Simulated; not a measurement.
All-electron atom: O3+ in [He] 2s2 2p1.

All-electron calculation, non-relativistic Kohn-Sham, PBE, spin-polarised, spherical densities, point nucleus; open shells are filled with parallel spins first. Program: a radial shooting solver on a logarithmic mesh with Libxc functionals.

Energy parts (eV):
part                     energy
total                 -1936.201
kinetic                1932.973
electron-nucleus      -4277.234
Hartree                 589.988
exchange-correlation   -181.929

Orbitals (lengths in bohr, moments of r in powers of bohr; <r^-3> diverges for s and p1/2; r(max) is where P^2 peaks; r(90%) holds 90 % of the orbital's charge):
orbital  occ.  eigenvalue (eV)  r(max)     <r>  <r^-3>  r(90%)
1s up       1        -586.7355  0.1293  0.1994       -   0.357
1s down     1        -585.6265  0.1292  0.1991       -   0.356
2s up       1         -80.6636  0.8053  0.9731       -    1.51
2s down     1         -77.7898  0.8106  0.9844       -    1.53
2p up       1         -66.2683  0.7017  0.9131   8.512    1.50
2p down     0         -63.2856  0.7093  0.9281   8.330    1.53

The highest occupied level is 2p up at -66.268 eV. The density falls to 0.001 e/bohr^3 at r = 2.33 bohr. For comparison, the ionisation energy in NIST's Atomic Spectra Database is 77.414 eV (measured). In exact Kohn-Sham theory the highest level is minus the ionisation energy, but local and semilocal functionals leave it too shallow, through self-interaction and a potential that decays too fast; potentials with the right tail come closer. Spin moment in Bohr magnetons: 1. The spin density at the nucleus is -0.0427 e/bohr^3 (1s -0.3552, 2s 0.3125), a Fermi contact field of -2.24 T. Summed over all electrons, <r^2> = 3.393 bohr^2, which gives a Langevin (diamagnetic) susceptibility term of -2.69 x 10^-6 cm^3/mol. The electron density at the nucleus is 319.6 e/bohr^3. Virial ratio -V/T = 2.00167.

Time and hardware: the calculation behind this needed 0.08 s (wall time) on one thread (processor not recorded).
